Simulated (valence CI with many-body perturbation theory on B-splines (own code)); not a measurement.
**Rn XIV: E2, M1 decay**

Calculated by configuration interaction combined with many-body perturbation theory (CI+MBPT): five valence electrons over a frozen Dirac-Fock core [Xe] 4f14, a basis of 7 s, 7 p, 8 d, 6 f, 4 g, 1 h functions for each j, with the one-electron correlation potential Σ1, the two-electron term Σ2, the three-electron term Σ3, Breit, model QED; selected CI, second order for the rest, scaled by the run's own slope (own B-spline code, finite nucleus).

No measured levels were compared; by estimate terms of the open shell hold to 2 to 4 % of their energy, and close levels can change places. Among the levels kept, up to 920 cm⁻¹ of a level comes from second order outside the variational space, and about a tenth of that is noise between levels of different J, which matters for small intervals. Excitations out of the core, of the other parity, are not computed and may begin above about 59.4 eV (a cautious bound); beyond it only levels of the ground parity were kept, without lifetimes.

Lines 51 to 100 of 120 in falling wavelength, among levels below 59.376 eV, chosen from the decays that carry over 1 % of a level's rate. Wavelengths and rates use the calculated energies, so an error of 2000 cm⁻¹ moves a line at 2333 Å by 4.7 % and its rate by three times that or more. Electric multipoles are in the length gauge, E1 and E2 with the static RPA response of the core. Weak lines are less certain than strong ones. Lines between different terms over intervals too small for the method are left out, as are lines whose strength nearly cancels.

Levels are named by their leading jj configuration (3d3/2^4 stands for four electrons in 3d with j = 3/2), which in mixed levels can hold well under half, so a name can repeat and another be missing. Letters in brackets count levels of one name in rising energy.

```csv
λ vac (Å),Upper,Lower,Type,A (s⁻¹),Branch %
2333,(5d3/2^2 5d5/2^3) J=9/2 [c],(5d3/2^2 5d5/2^3) J=11/2,M1,3.62e+01,3.8
2329,(5d3/2 5d5/2^4) J=7/2 [a],(5d3/2^2 5d5/2^3) J=5/2 [b],M1,6.25e+02,16.0
2318,(5d3/2^2 5d5/2^3) J=7/2 [c],(5d3/2^2 5d5/2^3) J=5/2 [a],M1,4.38e+01,2.9
2290,(5d3/2^2 5d5/2^3) J=5/2 [c],(5d3/2^3 5d5/2^2) J=7/2 [b],M1,5.22e+02,22.4
2254,(5d3/2 5d5/2^4) J=5/2 [a],(5d3/2^2 5d5/2^3) J=7/2 [a],M1,9.74e+02,16.8
2240,(5d3/2^2 5d5/2^3) J=13/2,(5d3/2^3 5d5/2^2) J=11/2,M1,2.08e+02,97.9
2161,(5d3/2^3 5d5/2^2) J=7/2 [a],(5d3/2^4 5d5/2) J=5/2,M1,5.01e+02,87.5
2151,(5d3/2^2 5d5/2^3) J=3/2 [a],(5d3/2^3 5d5/2^2) J=3/2 [a],M1,1.45e+03,42.7
2149,(5d3/2^2 5d5/2^3) J=5/2 [a],(5d3/2^3 5d5/2^2) J=5/2 [a],M1,2.33e+03,81.7
2094,(5d3/2 5d5/2^4) J=3/2 [a],(5d3/2^2 5d5/2^3) J=5/2 [b],M1,5.95e+02,12.8
2086,(5d3/2^3 5d5/2^2) J=3/2 [a],(5d3/2^4 5d5/2) J=5/2,M1,1.74e+03,99.2
2050,(5d3/2^2 5d5/2^3) J=5/2 [b],(5d3/2^3 5d5/2^2) J=3/2 [a],M1,2.33e+02,13.4
2027,(5d3/2 5d5/2^4) J=11/2,(5d3/2^2 5d5/2^3) J=13/2,M1,4.53e+02,13.1
1998,(5d3/2 5d5/2^4) J=3/2 [a],(5d3/2^2 5d5/2^3) J=3/2 [a],M1,1.65e+03,35.5
1983,(5d3/2^2 5d5/2^3) J=5/2 [b],(5d3/2^3 5d5/2^2) J=7/2 [a],M1,4.41e+02,25.4
1975,(5d3/2 5d5/2^4) J=7/2 [a],(5d3/2^2 5d5/2^3) J=9/2 [a],M1,1.36e+03,34.6
1948,(5d3/2^2 5d5/2^3) J=9/2 [b],(5d3/2^3 5d5/2^2) J=9/2,M1,1.37e+03,54.7
1947,(5d3/2^2 5d5/2^3) J=7/2 [b],(5d3/2^3 5d5/2^2) J=5/2 [b],M1,2.40e+01,3.9
1922,(5d3/2^3 5d5/2^2) J=3/2 [b],(5d3/2^3 5d5/2^2) J=5/2 [a],M1,1.07e+02,22.9
1911,(5d3/2 5d5/2^4) J=5/2 [a],(5d3/2^2 5d5/2^3) J=5/2 [a],M1,3.39e+03,58.6
1883,(5d3/2^2 5d5/2^3) J=5/2 [d],(5d3/2^2 5d5/2^3) J=5/2 [b],M1,5.96e+02,20.3
1879,(5d3/2^2 5d5/2^3) J=7/2 [c],(5d3/2^3 5d5/2^2) J=7/2 [b],M1,5.36e+02,35.2
1874,(5d3/2^2 5d5/2^3) J=7/2 [b],(5d3/2^3 5d5/2^2) J=9/2,M1,3.33e+02,53.9
1858,(5d3/2 5d5/2^4) J=3/2 [a],(5d3/2^2 5d5/2^3) J=1/2 [a],M1,1.55e+03,33.2
1842,(5d3/2^2 5d5/2^3) J=3/2 [b],(5d3/2^3 5d5/2^2) J=1/2,M1,1.94e+02,19.4
1838,(5d3/2^3 5d5/2^2) J=9/2,(5d3/2^4 5d5/2) J=5/2,E2,5.03e-01,5.2
1834,(5d3/2^2 5d5/2^3) J=7/2 [a],(5d3/2^3 5d5/2^2) J=5/2 [a],M1,2.47e+02,18.6
1819,(5d3/2 5d5/2^4) J=11/2,(5d3/2^2 5d5/2^3) J=9/2 [a],M1,5.76e+02,16.7
1795,(5d3/2^2 5d5/2^3) J=9/2 [b],(5d3/2^3 5d5/2^2) J=11/2,M1,4.67e+02,18.6
1787,(5d3/2 5d5/2^4) J=7/2 [a],(5d3/2^2 5d5/2^3) J=7/2 [a],M1,1.18e+03,30.1
1748,(5d3/2^2 5d5/2^3) J=3/2 [b],(5d3/2^3 5d5/2^2) J=5/2 [b],M1,2.10e+02,20.9
1735,(5d3/2 5d5/2^4) J=11/2,(5d3/2^2 5d5/2^3) J=11/2,M1,2.07e+03,60.2
1694,(5d3/2^2 5d5/2^3) J=1/2 [b],(5d3/2^3 5d5/2^2) J=1/2,M1,6.63e+02,30.1
1686,(5d3/2^3 5d5/2^2) J=1/2,(5d3/2^4 5d5/2) J=5/2,E2,1.00e+00,2.0
1682,(5d3/2^2 5d5/2^3) J=9/2 [b],(5d3/2^3 5d5/2^2) J=7/2 [a],M1,4.60e+02,18.4
1630,(5d3/2^2 5d5/2^3) J=5/2 [c],(5d3/2^3 5d5/2^2) J=3/2 [a],M1,3.58e+02,15.4
1626,(5d3/2^2 5d5/2^3) J=7/2 [b],(5d3/2^3 5d5/2^2) J=7/2 [a],M1,2.02e+01,3.3
1602,(5d3/2 5d5/2^4) J=5/2 [a],(5d3/2^3 5d5/2^2) J=7/2 [b],M1,7.50e+01,1.3
1601,(5d3/2^2 5d5/2^3) J=7/2 [c],(5d3/2^3 5d5/2^2) J=5/2 [b],M1,2.75e+02,18.1
1587,(5d3/2^2 5d5/2^3) J=5/2 [c],(5d3/2^3 5d5/2^2) J=7/2 [a],M1,1.04e+03,44.5
1573,(5d3/2^2 5d5/2^3) J=9/2 [c],(5d3/2^3 5d5/2^2) J=7/2 [b],M1,5.58e+02,57.9
1564,(5d3/2 5d5/2^4) J=7/2 [a],(5d3/2^2 5d5/2^3) J=5/2 [a],M1,1.48e+02,3.8
1551,(5d3/2^2 5d5/2^3) J=7/2 [c],(5d3/2^3 5d5/2^2) J=9/2,M1,6.10e+02,40.0
1532,(5d3/2^2 5d5/2^3) J=3/2 [a],(5d3/2^3 5d5/2^2) J=5/2 [a],M1,1.18e+03,34.9
1524,(5d3/2^3 5d5/2^2) J=7/2 [b],(5d3/2^4 5d5/2) J=5/2,M1,5.97e+01,63.3
1523,(5d3/2^2 5d5/2^3) J=3/2 [b],(5d3/2^3 5d5/2^2) J=3/2 [a],M1,3.64e+02,36.3
1458,(5d3/2^2 5d5/2^3) J=5/2 [d],(5d3/2^3 5d5/2^2) J=3/2 [b],M1,4.84e+02,16.5
1454,(5d3/2 5d5/2^4) J=3/2 [a],(5d3/2^2 5d5/2^3) J=5/2 [a],M1,4.26e+02,9.1
1421,(5d3/2^2 5d5/2^3) J=1/2 [b],(5d3/2^3 5d5/2^2) J=3/2 [a],M1,1.41e+03,63.8
1396,(5d3/2 5d5/2^4) J=5/2 [a],(5d3/2^3 5d5/2^2) J=5/2 [b],M1,7.34e+02,12.7
```

Cost: the run behind this needed 27 min (wall time) on one thread of Intel Xeon at 2.3 GHz. The host was shared, so the time is rough.
